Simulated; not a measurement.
Results of a calculation; reference values are marked as such.
Ionisation ladder of germanium, from Ge12+ to Ge23+. Each ion is in the ground configuration listed by NIST, and IE = E(next ion) - E(this ion). Code: a radial shooting solver on a logarithmic mesh with Libxc functionals. Model: non-relativistic Kohn-Sham, TPSS, spin-polarised, spherical densities, point nucleus; open shells are filled with parallel spins first; meta-GGA in the generalised Kohn-Sham scheme.

species  configuration  E (hartree)  IE, Delta-SCF (eV)  -e(HOMO) (eV)     HOMO  <r> HOMO (bohr)  IE, NIST (eV)       kind  error (eV)
Ge12+         [Ar] 3d2  -2013.94548              367.30         347.32    3d up            0.537            367     theory        +0.3
Ge13+         [Ar] 3d1  -2000.44729              408.10         387.50    3d up            0.524            407     theory        +1.1
Ge14+             [Ar]  -1985.45003              528.37         509.03       3p            0.553            528  semi-emp.        +0.5
Ge15+     [Ne] 3s2 3p5  -1966.03281              567.15         547.75  3p down            0.546          567.3  semi-emp.        -0.2
Ge16+     [Ne] 3s2 3p4  -1945.19055              605.62         586.51  3p down            0.539            609  semi-emp.        -3.5
Ge17+     [Ne] 3s2 3p3  -1922.93450              658.87         638.17    3p up            0.529            663  semi-emp.        -3.9
Ge18+     [Ne] 3s2 3p2  -1898.72150              700.31         679.60    3p up            0.522            707  semi-emp.        -6.4
Ge19+     [Ne] 3s2 3p1  -1872.98563              741.33         720.97    3p up            0.516            744  semi-emp.        -2.7
Ge20+         [Ne] 3s2  -1845.74209              825.69         807.80       3s            0.525            837  semi-emp.       -11.4
Ge21+         [Ne] 3s1  -1815.39846              871.39         853.27    3s up            0.519         880.44  semi-emp.        -9.1
Ge22+             [Ne]  -1783.37548              2179.2         2119.3       2p            0.181         2178.2       exp.        +1.0
Ge23+     [He] 2s2 2p5  -1703.29033              2299.3         2239.3  2p down            0.179           2304  semi-emp.        -4.7

Reference values: NIST Atomic Spectra Database (exp. = measured, semi-emp. = semi-empirical, theory = theoretical value adopted there). Errors are taken from the NIST values before rounding. The ionisation energy per charge of the ion left behind rises most, in proportion, at Ge22+ ([Ne]), from 39.609 to 94.749 eV. Against the entries that are not theoretical the mean signed error is -0.5 % and the largest -1.4 %. Relativity is left out here; it binds the outer s electron of Ge21+ more strongly by about 6.9 eV or 0.79 % (one-electron estimate). Open shells are spherical and high-spin; term and fine-structure splittings are not resolved.

Cost: 13 timed runs behind this took 0.04 to 2.2 s of wall time each (median 0.05 s), on one thread (processor not recorded).
